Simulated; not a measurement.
Born–Oppenheimer molecular dynamics of BrH₃SSi₂ (7 atoms, charge 0, multiplicity 1). It starts at the highest image of a converged band, a first-order saddle point between two minima.

Computed with an electronic-structure code, RKS B3LYP-D4/def2-SVP.

* ensemble: NVE (velocity Verlet)
* time step: 0.5 fs
* steps asked: 200
* starting velocities drawn for: 300 K
* seed: 11868

First frame:

```xyz
7
Properties=species:S:1:pos:R:3
Br -2.591 0.620 -0.127
Si -0.451 0.387 -0.731
Si 1.159 0.423 0.973
S 0.299 -1.602 -0.537
H -0.289 1.002 -2.069
H 0.273 0.091 2.157
H 1.661 -0.990 0.288
```

Q: What does the run give?

A: All steps were run.

```
steps done                                               : 200
time covered                                             : 100 fs
mean temperature over the second half                    : 1674 K
spread of the potential energy over the second half      : 39.4 meV per atom
mean potential energy of the second half above the start : -126.9 meV per atom
```

The conserved energy stayed within 0.091 meV per atom of its start (net change 0.0013 meV per atom), so the integration is sound. The kinetic energy rose, since the run started high on the potential surface and went downhill. A run of 0.1 ps of so small a system gives no equilibrium averages. The orbitals stay closed-shell, which can raise the energy where a bond breaks towards radicals; this wasn't checked here.

Q: What happens to the structure?

A: Between its relaxed ends the band would form S4–H7 and break Si3–H7. These pairs go: S4–H7 1.71 → 3.64 Å, Si3–H7 1.65 → 1.48 Å. In the last frame they stand as before the step (other bonds may differ from the relaxed reactants and products). It ends as one piece, BrH3SSi2. Pairs count as bonded within 1.25 times the sum of covalent radii (0.12 Å more for H–H). This is one draw of velocities; another would differ in detail.

Q: How do temperature and energy run in time?

A: 
```tsv
time (fs)	T (K)	potential energy less start (eV)	conserved less start (meV/atom)
0	300	0.000	0.00
3	239	0.040	0.05
6	250	0.033	0.04
9	284	0.010	0.02
12	331	-0.019	0.08
15	615	-0.204	0.02
18	944	-0.416	0.04
21	1361	-0.686	-0.02
24	1633	-0.862	-0.06
27	1683	-0.894	-0.01
30	1700	-0.905	-0.05
33	1570	-0.821	0.01
36	1479	-0.762	0.00
39	1380	-0.698	-0.01
42	1228	-0.600	0.01
45	1092	-0.512	-0.01
48	913	-0.396	0.07
51	1062	-0.492	0.06
54	1523	-0.791	-0.02
57	1965	-1.076	-0.02
60	2295	-1.290	-0.09
63	2285	-1.283	-0.03
66	2174	-1.211	-0.04
69	1904	-1.037	-0.03
72	1502	-0.777	0.00
75	1121	-0.531	0.00
78	872	-0.369	0.07
81	1082	-0.505	0.01
84	1446	-0.741	-0.02
87	1780	-0.956	-0.01
90	2002	-1.101	-0.08
93	1870	-1.014	0.01
96	1789	-0.962	0.00
99	1734	-0.927	-0.02
```

Time of the run: 5.3 min on 2 threads of Intel(R) Xeon(R) 6975P-C (Granite Rapids), on a shared host, peak memory 0.25 GiB.
